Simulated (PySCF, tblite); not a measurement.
Isomers of C10H9N. Computed values, GFN2-xTB/tblite, gas phase, harmonic and unscaled. Errors from tens to a few hundred cm⁻¹ against measured bands are possible. One conformer each.

Electronic energies: PBE0/pcSseg-1 single points on the GFN2-xTB geometries (PySCF, gas phase).

```tsv
SMILES	electronic energy, lowest = 0 (kJ/mol)
C=Nc1cccc(C#CC)c1	264.3
C=C(C)C1=CC=C(C#N)C1=C	255.4
C=CC[C@H](C)C#CC#CC#N	485.0
N#C/C=C\[C@]12C=C[C@H](C=C1)C2	337.1
C=Cc1ccc2cccn2c1	115.8
Cc1cnc2ccccc2c1	0.0
```

Problem. How do GFN2-xTB zero-point energies change the relative energies?

Solution. 
```json
{"SMILES": "Cc1cnc2ccccc2c1", "ZPE (kJ/mol)": "415.1", "of it from modes above 1550 cm⁻¹": "192.9", "electronic (kJ/mol)": "0.0", "with ZPE, lowest = 0 (kJ/mol)": "0.0", "lowest mode (cm⁻¹)": "24", "rings": "2"}
{"SMILES": "C=Cc1ccc2cccn2c1", "ZPE (kJ/mol)": "413.9", "of it from modes above 1550 cm⁻¹": "196.9", "electronic (kJ/mol)": "115.8", "with ZPE, lowest = 0 (kJ/mol)": "114.6", "lowest mode (cm⁻¹)": "47", "rings": "2"}
{"SMILES": "C=C(C)C1=CC=C(C#N)C1=C", "ZPE (kJ/mol)": "404.1", "of it from modes above 1550 cm⁻¹": "210.1", "electronic (kJ/mol)": "255.4", "with ZPE, lowest = 0 (kJ/mol)": "244.4", "lowest mode (cm⁻¹)": "56", "rings": "1"}
{"SMILES": "C=Nc1cccc(C#CC)c1", "ZPE (kJ/mol)": "403.2", "of it from modes above 1550 cm⁻¹": "206.6", "electronic (kJ/mol)": "264.3", "with ZPE, lowest = 0 (kJ/mol)": "252.4", "lowest mode (cm⁻¹)": "31", "rings": "1"}
{"SMILES": "N#C/C=C\\[C@]12C=C[C@H](C=C1)C2", "ZPE (kJ/mol)": "411.5", "of it from modes above 1550 cm⁻¹": "209.7", "electronic (kJ/mol)": "337.1", "with ZPE, lowest = 0 (kJ/mol)": "333.5", "lowest mode (cm⁻¹)": "40", "rings": "2"}
{"SMILES": "C=CC[C@H](C)C#CC#CC#N", "ZPE (kJ/mol)": "399.3", "of it from modes above 1550 cm⁻¹": "214.4", "electronic (kJ/mol)": "485.0", "with ZPE, lowest = 0 (kJ/mol)": "469.2", "lowest mode (cm⁻¹)": "34", "rings": "0"}
```

The zero-point energies span 15.8 kJ/mol, from `C=CC[C@H](C)C#CC#CC#N` to `Cc1cnc2ccccc2c1`. The order is unchanged.

Problem. And how do the electronic energies of GFN2-xTB itself compare?

Solution. `Cc1cnc2ccccc2c1` 0.0; `C=Cc1ccc2cccn2c1` 64.1; `C=C(C)C1=CC=C(C#N)C1=C` 298.2; `C=Nc1cccc(C#CC)c1` 242.7; `N#C/C=C\[C@]12C=C[C@H](C=C1)C2` 315.8; `C=CC[C@H](C)C#CC#CC#N` 489.6 kJ/mol, lowest = 0. Against the energies above, taken from the same isomer `Cc1cnc2ccccc2c1`, the largest difference is 51.7 kJ/mol.

Problem. What do entropy and thermal enthalpy add at 298.15 K and 1 bar (rigid rotor, harmonic oscillator, one conformer each)?

Solution. 
```csv
SMILES,point group,symmetry number,S (J/(mol K)),H − H(0) (kJ/mol),ZPE + H − H(0) − TS (kJ/mol)
C=Cc1ccc2cccn2c1,Cs,1,387.2,25.81,324.3
C=C(C)C1=CC=C(C#N)C1=C,C1,1,425.6,30.93,308.1
C=Nc1cccc(C#CC)c1,C1,1,438.9,31.47,303.8
C=CC[C@H](C)C#CC#CC#N,C1,1,477.2,35.95,293.0
```

Not tabulated: `Cc1cnc2ccccc2c1` (lowest mode only 24 cm⁻¹); `N#C/C=C\[C@]12C=C[C@H](C=C1)C2` (point group not settled).

Wall-clock times with 20 atoms in the input, where recorded: PBE0/pcSseg-1 NMR shielding in PySCF (6 runs), 42 s to 2.1 min each. They ran on one thread of Intel Xeon at 2.5 GHz (where recorded). The times give a sense of scale. Some hosts were shared, so the times are rough.
